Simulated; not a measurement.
Program: an electronic-structure code.

Input file:

```yaml
crystal:
  periodic: [false, false, false]
  atoms:
    - { symbol: Ta, position_ang: [-0.327805, 0.310006, 0.200657] }
    - { symbol: O, position_ang: [1.841528, -0.690539, 0.01141] }
    - { symbol: H, position_ang: [1.690586, -1.016374, 0.940763] }
    - { symbol: O, position_ang: [0.138528, -0.60023, 1.950971] }
    - { symbol: H, position_ang: [0.417653, 0.0356, 2.638204] }
    - { symbol: O, position_ang: [0.063475, 0.678883, -1.643695] }
    - { symbol: H, position_ang: [0.65935, 0.255612, -2.283502] }
    - { symbol: O, position_ang: [-1.905336, 1.337629, 0.526941] }
    - { symbol: H, position_ang: [-1.962255, 2.291112, 0.712191] }
    - { symbol: O, position_ang: [-1.111743, -1.412558, -0.162448] }
    - { symbol: H, position_ang: [-1.230799, -2.123837, 0.491289] }
    - { symbol: F, position_ang: [0.839946, 1.703678, 0.921309] }
    - { symbol: H, position_ang: [-0.177805, 0.410006, 0.200657] }
basis:
  gaussian: { orbitals: def2-SVP }
hamiltonian:
  xc: pbe
neb:
  order_check: false
  images: 7
  f_tol: 0.05
  max_iterations: 8
  max_displacement: 0.5
  optimiser: lbfgs
  final_atoms:
    - { symbol: Ta, position_ang: [-0.56604559, -0.11152989, 0.64050693] }
    - { symbol: O, position_ang: [2.67339012, 0.60397003, -1.00952945] }
    - { symbol: H, position_ang: [3.35929713, 0.15290277, -0.48190591] }
    - { symbol: O, position_ang: [-0.06781481, -0.6764134, 2.41242093] }
    - { symbol: H, position_ang: [-0.47556689, -1.37431212, 2.95208219] }
    - { symbol: O, position_ang: [0.48724697, -0.83462041, -0.75608189] }
    - { symbol: H, position_ang: [1.35920496, -0.39848785, -1.03859349] }
    - { symbol: O, position_ang: [-1.76917621, 1.39574591, 0.36579948] }
    - { symbol: H, position_ang: [-1.37131728, 2.28371187, 0.30046508] }
    - { symbol: O, position_ang: [-2.05182309, -1.27936842, 0.42556989] }
    - { symbol: H, position_ang: [-2.98083982, -1.42794863, 0.19692968] }
    - { symbol: F, position_ang: [0.7913751, 1.32638586, 0.75950594] }
    - { symbol: H, position_ang: [2.20066742, 1.15546128, -0.33727138] }
  initial_path: idpp
```

Run as:

```bash
$ dft run input.yaml --threads 4 --pin off --max-ram 5120MiB --backend cpu --events-out ev --progress --plain --runs-dir out
```

What happens when this is run, and what is wrong with the input?

The last atom was typed 0.18 Å from the first. The program accepted the input, but its numbers aren't properties of this system. The run was cut off at its time limit.

```
WARN: NEB end point (image 0): max|allowed force component| = 4.803e3 eV/Å (the criterion of neb.relax_end_points is 1.000e-2). That is over neb.f_tol: it is no minimum, so the barrier can be far off. Relax it first
NEB end point (image 8): max|allowed force component| = 1.538e-2 eV/Å (the criterion of neb.relax_end_points is 1.000e-2)
NEB iter   1: max|band force component| = 4.108e2 eV/Å  barrier→ = 0.0000 eV  barrier← = 789.6349 eV  Δτ_max = 0.5000 Å  (642 SCF iters)
NEB iter   2: max|band force component| = 4.045e1 eV/Å  barrier→ = 0.0000 eV  barrier← = 789.6349 eV  Δτ_max = 0.0502 Å  (284 SCF iters)
NEB iter   3: max|band force component| = 2.930e1 eV/Å  barrier→ = 0.0000 eV  barrier← = 789.6349 eV  Δτ_max = 0.1662 Å  (260 SCF iters)
NEB iter   4: max|band force component| = 1.265e1 eV/Å  barrier→ = 0.0000 eV  barrier← = 789.6349 eV  Δτ_max = 0.1965 Å  (281 SCF iters)
NEB iter   5: max|band force component| = 6.528e0 eV/Å  barrier→ = 0.0000 eV  barrier← = 789.6349 eV  Δτ_max = 0.4053 Å  (268 SCF iters)
Error: SIGTERM received: run cancelled behind 511 evaluations of the mean field
```

The PBE/def2-SVP path search behind this (13 atoms in its input) was stopped at its time limit after 90 s of wall time on 4 threads of Arm Neoverse V1, with a peak memory of 0.22 GiB. The host was shared, so the time is rough. The program was a development build.
